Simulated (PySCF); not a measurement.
C₃H₉Ga, SMILES [CH](C)([GaH2])C. Atoms are numbered in the order given.

```xyz
13

Ga    -1.0579     0.0164     0.0000
H     -1.8468     0.1496     1.3643
H     -1.8468     0.1496    -1.3643
C      0.9048    -0.3700     0.0000
C      1.6097     0.1163     1.2730
C      1.6097     0.1163    -1.2730
H      0.9308    -1.4795     0.0000
H      2.6687    -0.2000     1.2919
H      1.6054     1.2178     1.3432
H      1.1316    -0.2702     2.1874
H      1.1316    -0.2702    -2.1874
H      2.6687    -0.2000    -1.2919
H      1.6054     1.2178    -1.3432
```

Geometry: B3LYP-D3(BJ)/def2-SVP. The structure was generated by enumeration; whether it is a known compound was not checked.

Computed with PBE/def2-TZVP run with PySCF.

ESP charges are fitted to the potential on shells at 1.4 to 2.0 van der Waals radii. Atomic charges (e):

```csv
atom,Löwdin,ESP fit,IAO,Mulliken,meta-Löwdin
Ga1,0.37,0.47,0.49,0.21,0.29
H2,-0.09,-0.22,-0.13,-0.08,-0.07
H3,-0.09,-0.22,-0.13,-0.08,-0.07
C4,___,0.43,-0.36,-0.13,-0.25
C5,___,-0.56,-0.42,-0.35,-0.34
C6,___,-0.56,-0.42,-0.35,-0.34
H7,0.16,-0.05,0.14,0.09,0.11
H8,___,0.13,0.14,0.11,0.11
H9,___,0.13,0.13,0.11,0.10
H10,___,0.09,0.14,0.13,0.11
H11,___,0.09,0.14,0.13,0.11
H12,___,0.13,0.14,0.11,0.11
H13,___,0.13,0.13,0.11,0.10
```

Q: What belongs in the gaps? (The exact figures need the calculation; the answer reports its results.)

A: 
- C4, Löwdin: -0.44
- C5, Löwdin: -0.32
- C6, Löwdin: -0.32
- H8, Löwdin: 0.12
- H9, Löwdin: 0.12
- H10, Löwdin: 0.13
- H11, Löwdin: 0.13
- H12, Löwdin: 0.12
- H13, Löwdin: 0.12
